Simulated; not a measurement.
A set of 12 reactions (group exchange), with CCSD(T)/CBS values in kJ/mol:

```csv
reaction,ΔE
`CC(F)(Cl)Cl` + `[CH3][Mg][OH]` → `C[CH2][Mg][OH]` + `FC(Cl)Cl`,51.0
`[SiH3]OC[TeH]` + `NBCF` → `NB([SiH3])CF` + `OC[TeH]`,101.6
`N=[CH][AlH2]` + `OC[SiH](F)CF` → `FC[SiH](F)[AlH2]` + `N=CCO`,-12.1
`CC[SiH2][SbH2]` + CH₃SH → `SC[SiH2][SbH2]` + `CC`,-7.3
`[BH2][Zn][OH]` + `OC(F)[SiH3]` → `[BH2][Zn][SiH3]` + `OC(O)F`,35.5
`C[SiH2][Te]B(O)O` + `BO[SiH3]` → `C[SiH2]BO[SiH3]` + `OB(O)[TeH]`,101.0
`[SiH3]OC[TeH]` + `O[SiH2]F` → `O[SiH](F)[TeH]` + `CO[SiH3]`,-89.5
`CO[Si](O)(O)O[SiH3]` + `OC(F)CF` → `OC(F)([SiH3])CF` + `CO[Si](O)(O)O`,140.6
`CCC#N` + `O=S1(=O)CC=CC1` → `CC1=CCS(=O)(=O)C1` + `CC#N`,-19.6
`[OH][Sb]([F])[F]` + `C=CCC[SiH3]` → `[F][Sb]([F])[SiH3]` + `C=CCCO`,129.7
`CCCCCCCCCCCC` + `C#CCCC` → `C#CCCCC` + `CCCCCCCCCCC`,-5.0
`SBS` + `[CH3][AlH][Cl]` → `[CH3][Al]([Cl])[BH]S` + H₂S,89.4
```

Computed with an electronic-structure code on PBE0-D4/def2-TZVP structures; ΔE is electronic, products minus reactants. CCSD(T)/CBS is the MP2 limit (def2-TZVPP, def2-QZVPP) plus CCSD(T) − MP2 in def2-TZVPP, frozen cores. This one scheme is used for every species. DFT in def2-TZVPP. B3LYP here is the variant with VWN-RPA as its local correlation; programs differ in this. Elements past krypton have def2 core potentials. For Mg, Sb, Te outer-core shells are correlated without core-valence functions, which leaves a few kJ/mol of doubt a bond. Scalar relativity is left out up to krypton. One conformer a species, not always the lowest.

Question: Give the mean, mean absolute and largest difference (level minus CCSD(T)/CBS, kJ/mol) for: PBE-D4, PBE0-D4, ωB97X-V, B2PLYP, PBE, r2SCAN, PBE0, B3LYP, HF/def2-TZVPP, HF/def2-QZVPP, SCS-MP2/def2-QZVPP, HF/CBS(def2), MP2/CBS(def2), CCSD/CBS(def2). (An estimate is asked.)

Answer: The calculation gave: 
```
             level   mean  mean absolute  largest
            PBE-D4   -9.4            9.8    -22.3
           PBE0-D4   -8.2            8.6    -22.1
           ωB97X-V   -2.5            3.6     -9.0
            B2PLYP   -0.4            2.8      6.8
               PBE  -10.8           11.2    -23.9
            r2SCAN   -4.1            5.8     -9.9
              PBE0   -9.5           10.1    -23.1
             B3LYP   -3.9            5.4    -12.8
     HF/def2-TZVPP    0.3           10.8     32.6
     HF/def2-QZVPP    1.3           10.4     34.7
SCS-MP2/def2-QZVPP    4.8            5.5     10.9
      HF/CBS(def2)    1.5           10.4     35.0
     MP2/CBS(def2)    5.4            6.5     16.2
    CCSD/CBS(def2)    0.0            1.5      4.8
```

The largest T1 diagnostic in the set is 0.017, for `[BH2][Zn][OH]` (customary mark 0.02).

CCSD(T)/CBS is a level of theory with its own doubt, and the functionals carry their triple-zeta basis error, so these figures describe this set and don't rank the functionals.

Wall times of runs on species here (3 to 38 atoms): PBE-D4/def2-TZVPP single point (47 runs), 0.2 to 25 s each on 2 to 11 threads, plus one NVIDIA H100 GPU for 7 of the runs; wB97X-V/def2-TZVPP single point (47 runs), 0.45 to 25 s each on 2 to 11 threads, plus one NVIDIA H100 GPU for 7 of the runs; CCSD(T)/def2-QZVPP single point (4 runs), 8 s to 4.8 min each on 2 to 4 threads; CCSD(T)/def2-TZVPP single point (45 runs), 0.3 s to 14 min each on 2 to 11 threads, plus one NVIDIA H100 GPU for 7 of the runs. They ran on various AMD EPYC, Arm Neoverse and Intel Xeon processors (where recorded). Some hosts and some GPUs were shared, and the program was a development build.
